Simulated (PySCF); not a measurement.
# Spin states and ions at one geometry of [At5]+

PySCF 2.14.0, UKS B3LYP, At def2-SVP with ECP60; non-relativistic Hamiltonian with scalar-relativistic core potentials where named; density fitting; no spin-orbit coupling; singlets restricted, open shells unrestricted. The geometry is relaxed for charge +1, triplet, vacuum:

```xyz
5

At    3.9393   -2.0338    0.0000
At   -0.7381    4.3079    0.0000
At   -2.0145    1.6332    0.0000
At   -2.1641   -1.5937    0.0000
At    0.9774   -2.3136    0.0000
```

Energies count from the relaxed state; an electron taken off or put on is at rest in vacuum. Charges and spins are Mulliken's.

```
                     state  energy (eV)  spin squared  charge on At1 (e)  spin on At1 (e)  dipole about the centre of mass (D)
charge +1, triplet, vacuum         0.00          2.01               0.22             0.55                                 1.99
charge +1, singlet, vacuum         0.33          0.00               0.19             0.00                                 0.79
charge +1, quintet, vacuum         1.55          6.01               0.22             0.94                                 1.14
charge +2, doublet, vacuum        11.93          1.76               0.48             0.61                                 2.77
charge +2, quartet, vacuum        11.82          3.76               0.48             0.75                                 2.89
 charge 0, doublet, vacuum        -8.02          0.76              -0.08             0.18                                 0.54
```

Problem. What does the state charge 0, quartet, vacuum give?

Solution. energy (eV) -6.42, spin squared 3.76, charge on At1 (e) -0.04, spin on At1 (e) 0.69, dipole about the centre of mass (D) 0.18.

With an electron taken off (quartet, the lower of the two states computed) the charges change, summed by element, by At +1.00 e. The vertical ionisation energy is 11.82 eV, against −ε(HOMO) = 10.32 eV over both spins of the relaxed state. The level lies 1.5 eV too high, as is usual for semilocal functionals and global hybrids, which keep a self-interaction error.

With an electron put on (doublet, the lower of the two states computed) the charges change, summed by element, by At -1.00 e. The vertical electron affinity is 8.02 eV, against −ε(LUMO) = 9.52 eV over both spins of the relaxed state.

Open shells may have lower solutions than those found. Spin squared well over S(S+1) tells of spin contamination.

No frequency check is given that shows the relaxed geometry to be a minimum.

Run times: 8 timed runs behind this (inputs of 5 atoms) took 2.4 s to 5.4 min of wall time each (median 4.2 s), on 4 threads of Intel Xeon Platinum 8375C (Ice Lake). The hosts were shared with other jobs, which can slow a run.
